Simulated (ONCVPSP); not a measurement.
Scattering properties, ONCV potential for Ac (Z = 89)

```
Element                 : actinium
Generator               : ONCVPSP 4.0.1
Type                    : optimised norm-conserving Vanderbilt (ONCV)
Functional              : Wu-Cohen
Relativity              : scalar-relativistic
Frozen core             : [Xe] 4f14 5d10
Valence charge          : 11
Reference configuration : 6s2 6p6 6d1 7s1 (charge +1)
Partial waves           : 6s+7s: rc 2.30 bohr, ncon 5, nbas 10, qcut 4 1/bohr, 2 projectors; 6p: rc 2.55 bohr, ncon 4, nbas 7, qcut 4.3 1/bohr, 2 projectors, debl 1.9 Ha; 6d: rc 2.85 bohr, ncon 4, nbas 7, qcut 3.5 1/bohr, 2 projectors, debl 1.1 Ha; f scattering state at 0.13 Ha: rc 2.25 bohr, ncon 4, nbas 9, qcut 5.6 1/bohr, 3 projectors, debl 2.1 Ha
Local potential         : polynomial inside 1.95 bohr (lpopt 5, dvloc0 3 Ha)
Core correction         : Teter function fitted to the true core (icmod 2), fcfact 0.6
```

In the f channel the program set the typed energies aside and used -0.206, 1.894, 3.994 Ha.

The phase is arctan(r·R′/R) of the radial function R(r), unwrapped; energies in Ha, scanned from -3 to 5 Ha. A pole is an energy at which the radial function vanishes at the test radius. The pseudo phase is shifted by a multiple of π to meet the all-electron one at the reference energy, and phase errors are pseudo minus all-electron; the curves can meet again beyond the range given. Levels narrower than the energy grid can be missing from the lists of poles.

| channel | radius (bohr) | reference energy (Ha) | poles, all-electron | poles, pseudo | unbroken range about the reference energy with phases within 0.05 rad | phase error 1 Ha above the reference energy (rad) |
| --- | --- | --- | --- | --- | --- | --- |
| s | 2.34 | -0.32 | -1.33, 3.97 | -1.33, 3.19 | below 3.1 | -0.013 |
| p | 2.59 | -0.95 | -0.50, 3.82 | -0.50, 3.62 | below 4.3 | -0.000 |
| d | 2.90 | -0.27 | 0.46, 3.95 | 0.46, 3.60 | below 1.7 | -0.000 |
| f | 2.28 | -0.21 | 0.18, 4.08 | 0.18, 4.08 | the whole range | -0.000 |

Phases in the d channel:

| E (Ha) | all-electron | pseudo |
| --- | --- | --- |
| -2.98 | 1.393 | 1.389 |
| -2.54 | 1.368 | 1.367 |
| -2.10 | 1.335 | 1.335 |
| -1.66 | 1.282 | 1.282 |
| -1.22 | 1.176 | 1.175 |
| -0.78 | 0.837 | 0.836 |
| -0.34 | -0.768 | -0.768 |
| 0.10 | -1.417 | -1.418 |
| 0.54 | -1.595 | -1.595 |
| 0.98 | -1.727 | -1.727 |
| 1.42 | -1.973 | -1.976 |
| 1.86 | -3.360 | -3.431 |
| 2.30 | -4.376 | -4.402 |
| 2.74 | -4.559 | -4.578 |
| 3.18 | -4.636 | -4.658 |
| 3.62 | -4.684 | -4.715 |
| 4.06 | -4.722 | -4.780 |
| 4.50 | -4.760 | -4.917 |
| 4.94 | -4.807 | -6.619 |

Cost: the ONCVPSP run behind this needed 6.7 s of wall time on one thread (processor not recorded).
